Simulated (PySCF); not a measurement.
## How the electrostatic solvation energy scales with the dielectric constant

System: F$_{2}$Sn (SMILES [F][Sn][F]), singlet, at a GFN2-xTB geometry (such geometries of metal compounds can be far from the true shape) (core potentials on Sn). Level: M062X/def2-SVPD in PySCF. Sums are taken with unrounded values, so a last digit can differ.

IEF-PCM at a fixed geometry gives E(solvent) - E(gas) = -13.21 kcal/mol in water (ε = 78.3553). Other solvents: dimethylsulfoxide (ε = 46.826), acetonitrile (ε = 35.688), n-hexane (ε = 1.8819).

Q: Estimate the other solvents by scaling with f(ε) = (ε - 1)/(2ε + 1) (Onsager, for a dipole).

A: f = 0.4905 for water; each estimate is -13.21 × f(ε)/0.4905.
| solvent | f(ε) | estimate (kcal/mol) | IEF-PCM run (kcal/mol) |
|---|---|---|---|
| dimethylsulfoxide | 0.4842 | -13.04 | -13.03 |
| acetonitrile | 0.4793 | -12.91 | -12.88 |
| n-hexane | 0.1851 | -4.99 | -4.75 |
The scaling leaves out higher multipoles, the cavity's shape and the solute's polarisation. Cavity and dispersion terms are in neither column.
